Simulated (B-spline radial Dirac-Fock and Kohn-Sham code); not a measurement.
# Md⁴⁶⁺: scattering cross sections and density moments

System: mendelevium as Md⁴⁶⁺ in the configuration [Kr] 4d10 4f9.

The computed values come from a radial atomic solver: configuration-average Dirac-Fock orbitals.

- Sum of ⟨r⟩: 10.31 bohr
- Sum of ⟨r²⟩: 2.828 bohr²
- Sum of ⟨1/r⟩: 866.24 per bohr
- Langevin diamagnetic susceptibility: -2.24 × 10⁻⁶ cm³/mol
- Lamb shielding (α²/3)Σ⟨1/r⟩: 15380 ppm

Coherent scattering is the Thomson cross section weighted by f₀², without anomalous dispersion; incoherent scattering is Klein-Nishina weighted by S. The Lamb formula is the non-relativistic shielding expression. Electron correlation is left out. A dash stands where the photon energy is too low for the impulse approximation behind that column.

| hν (keV) | coherent (b) | incoherent (b) | incoherent per electron (b) |
| --- | --- | --- | --- |
| 2 | 1993 | – | – |
| 8.0478 | 1731 | – | – |
| 20 | 987.7 | 7.037 | 0.128 |
| 30 | 624.2 | 10.57 | 0.192 |
| 50 | 323.1 | 15.14 | 0.275 |
| 100 | 111.8 | 18.95 | 0.345 |
| 500 | 6.705 | 15.01 | 0.273 |
| 1000 | 1.808 | 11.33 | 0.206 |

Incoherent scattering overtakes coherent scattering between 100 and 500 keV.
